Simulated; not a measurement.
Geometry optimisation, UKS revPBE/STO-3G.

The input (input.yaml):

```yaml
crystal:
  periodic: [false, false, false]
  atoms:
    - { symbol: "N", position_ang: [-0.2665, -1.6607, 0.3269] }
    - { symbol: B, position_ang: [0.3878, -0.2976, 0.5884] }
    - { symbol: O, position_ang: [0.8579, 0.0025, 1.9162] }
    - { symbol: "N", position_ang: [0.6847, 0.7242, -0.5449] }
    - { symbol: C, position_ang: [-0.668, 1.1835, -1.0836] }
    - { symbol: F, position_ang: [-1.3388, 1.9449, -0.1049] }
    - { symbol: H, position_ang: [0.3698, -2.3766, 0.5947] }
    - { symbol: H, position_ang: [-1.0947, -1.6482, 0.9557] }
    - { symbol: H, position_ang: [1.8169, -0.3433, 1.9816] }
    - { symbol: H, position_ang: [1.1103, 0.2103, -1.2871] }
    - { symbol: H, position_ang: [-1.3207, 0.3471, -1.387] }
    - { symbol: H, position_ang: [-0.4619, 1.8587, -1.9221] }
magnetization:
  spin_polarized: true
basis:
  gaussian: { orbitals: STO-3G }
hamiltonian:
  xc: revpbe
relax:
  f_tol: 0.02
  max_steps: 40
output:
  orbitals: {}
```

Run as:

```bash
$ dft run input.yaml --threads 1 --pin off --max-ram 2048MiB --backend cpu --events-out ev --progress --plain --runs-dir out
```

Problem. Where does it end, and by what steps?

Solution. The forces met the threshold. Limits of this set-up: minimal basis. After 29 steps the energy has fallen by 3.245 eV; H10 moved furthest, 1.88 Å.

| step | energy less start (eV) | largest force component (eV/Å) | accepted |
| --- | --- | --- | --- |
| 0 | 0.0000 | 4.029 | yes |
| 2 | -0.8257 | 2.253 | yes |
| 4 | -1.7294 | 1.757 | yes |
| 6 | -2.4211 | 0.849 | yes |
| 8 | -2.6051 | 2.366 | yes |
| 10 | -2.8799 | 1.197 | yes |
| 12 | -3.0116 | 0.626 | yes |
| 14 | -3.1046 | 0.705 | yes |
| 16 | -3.1567 | 0.218 | yes |
| 18 | -3.1773 | 0.158 | yes |
| 20 | -3.2110 | 0.332 | yes |
| 22 | -3.2369 | 0.351 | yes |
| 24 | -3.2421 | 0.196 | yes |
| 26 | -3.2432 | 0.157 | no |
| 28 | -3.2450 | 0.040 | yes |
| 29 | -3.2452 | 0.013 | yes |

```xyz
12
Properties=species:S:1:pos:R:3
N -0.566 -1.221 0.754
B 0.650 -0.504 0.617
O 1.808 -0.868 1.323
N 0.625 0.633 -0.361
C -0.631 0.807 -1.141
F -1.853 0.679 -0.348
H -0.731 -2.026 1.398
H -1.418 -0.677 0.408
H 2.556 -0.264 0.951
H 0.957 1.566 0.009
H -0.681 0.004 -1.933
H -0.639 1.815 -1.643
```

The run took 120 s on 1 thread of Arm Neoverse V2, with other jobs on the host, peak memory 0.2 GiB.
